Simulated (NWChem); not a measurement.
|  | SMILES | formula | geometry optimised at |
|---|---|---|---|
| A | [Sn]([I])[F] | SnIF, singlet | PBE0/def2-SVP |
| B | [Br][Zn][I] | ZnIBr | PBE0/def2-SVP |
| C | [NH2][Ge][NH2] | GeN2H4, singlet | PBE0/def2-SVP |
| D | [F][Sn][F] | SnF2, singlet | PBE0/def2-SVP |

Task: Rank by vertical ionisation energy (ΔSCF), lowest first, as NWChem gives it at CAM-B3LYP/def2-SVP; def2 core potentials past Kr. Flexible species stand in one conformer each, which need not be the lowest.

Result: C (9.17 eV), A (9.64 eV), B (10.18 eV), D (11.23 eV)
